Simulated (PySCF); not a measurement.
Lowest singlet excitation (eV) of eight silicon and germanium compounds: TDA-PBE beside TDA-LC-ωPBE, computed with PySCF for isolated molecules in the bases named; differences from unrounded values. The eight are the first of their class met in an unordered collection, after screening for sound electronic states; none was chosen by its value. Each molecule has one DFT geometry for both levels.

| molecule | basis | TDA-LC-ωPBE | TDA-PBE | difference |
|---|---|---|---|---|
| C3H10OSi2, SMILES CC(=O)[SiH2]C[SiH3] | def2-SVPD | 3.63 | 3.46 | -0.17 |
| C4H11FSi, SMILES CCC[C@@H](F)[SiH3] | def2-SVPD | 8.26 | 6.70 | -1.56 |
| C3H9NSi2, SMILES [SiH3]N[Si@H](C)C#C | def2-SVPD | 6.06 | 5.14 | -0.92 |
| Ge(H)2(F)(OMe) (CH5FGeO), SMILES C[O][GeH2][F] | def2-SVPD | 7.96 | 6.30 | -1.66 |
| C₃H₆FNSi, SMILES C1(=NC[C@H]1F)[SiH3] | def2-SVPD | 4.74 | 4.26 | -0.47 |
| C4H11NSi, SMILES CC(C)=N[SiH2]C | def2-SVPD | 4.29 | 3.97 | -0.32 |
| C3H5FOSi, SMILES F[SiH2]C1COC=1 | def2-SVPD | 6.46 | 4.87 | -1.59 |
| CH8ClNSi3, SMILES N[Si@@]1(Cl)C[SiH2][SiH2]1 | def2-SVPD | 5.79 | 5.11 | -0.68 |

TDA-PBE lies below TDA-LC-ωPBE in 8 and above it in 0 of the eight; the mean signed difference is -0.92 and the largest -1.66 eV.
